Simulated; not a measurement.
C3H3N2, doublet (typed; the unrestricted solution is spin-contaminated), geometry from GFN2-xTB.

The program was given this input:
Input:
```yaml
crystal:
  periodic: [false, false, false]
  atoms:
    - {symbol: C, position_ang: [-0.98699943, -0.45547695, 0.34789029]}
    - {symbol: C, position_ang: [-0.78858205, 0.72851015, -0.38738364]}
    - {symbol: N, position_ang: [0.52843173, 0.87235337, -0.56904093]}
    - {symbol: C, position_ang: [1.10903837, -0.17053811, 0.02466777]}
    - {symbol: N, position_ang: [0.21684128, -0.98695486, 0.58561766]}
    - {symbol: H, position_ang: [-1.88968967, -0.91709980, 0.69350309]}
    - {symbol: H, position_ang: [-1.49508281, 1.43758016, -0.76878885]}
    - {symbol: H, position_ang: [2.16712002, -0.33324054, 0.04820214]}
basis:
  gaussian:
    orbitals: cc-pVDZ
magnetization: {spin_polarized: true, initial_magnetization: 1}
correlation: {method: ccsd_t}
```

Q: What does this run give for the total energy, coupled-cluster correlation energy (without the perturbative part), MP2 correlation energy, T1 diagnostic, SCF-reference <S^2>, number of basis functions?

A: 
The total energy is -224.9422 Eh and the coupled-cluster correlation energy (without the perturbative part) is -0.7018 Eh. The MP2 correlation energy is -0.6625 Eh and the T1 diagnostic is 0.028. The SCF-reference <S^2> is 0.922 and the number of basis functions is 85.
